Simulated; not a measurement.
Program: an electronic-structure code. Geometries: PBE0-D4/def2-TZVP. ΔE: electronic, gas phase. CCSD(T)/CBS adds triple-zeta CCSD(T) − MP2 to the extrapolated MP2 energy (def2 sets, frozen cores). This one scheme is used for every species. DFT in def2-TZVPP. Elements past krypton have def2 core potentials. For Sb outer-core shells are correlated without core-valence functions, which leaves a few kJ/mol of doubt a bond. One conformer a species, not always the lowest.

Consider the cleavage of the Sb–Si bond: `[SiH3][SbH][SiH3]` + ethanol → `CC[O][SbH][SiH3]` + SiH₄.

```json
{"species": "`[SiH3][SbH][SiH3]`", "PBE-D4 energy (Eh)": "-823.15094"}
{"species": "`CCO`", "PBE-D4 energy (Eh)": "-154.91192"}
{"species": "`CC[O][SbH][SiH3]`", "PBE-D4 energy (Eh)": "-686.31879"}
{"species": "SiH₄", "PBE-D4 energy (Eh)": "-291.72329"}
```

(1) Work out ΔE.

Largest T1 diagnostic among the species: 0.014.

Results:

(1) ΔE = (-686.31879) + (-291.72329) − (-823.15094) − (-154.91192) = 0.02078 Eh = +13.0 kcal/mol. CCSD(T)/CBS gives +11.5 kcal/mol.

In def2-TZVPP, CCSD(T) changes the Hartree–Fock value by +1.2 kcal/mol (the triples alone add −0.2 kcal/mol) and MP2 changes it by +2.1 kcal/mol. From PBE to PBE0 (25 % exact exchange), in def2-TZVPP and without D4, ΔE moves by +1.9 kcal/mol.

Wall-clock times of runs on species here (5 to 14 atoms): PBE-D4/def2-TZVPP single point (4 runs), 0.6 to 2.4 s each on 2 to 4 threads, plus one NVIDIA H100 GPU for one of the runs; PBE0-D4/def2-TZVP vibrational analysis (3 runs), 9 s to 2.1 min each on 2 to 4 threads. They ran on AMD EPYC 7R13 or Arm Neoverse V1 (where recorded). Some hosts and some GPUs were shared, and the program was a development build.
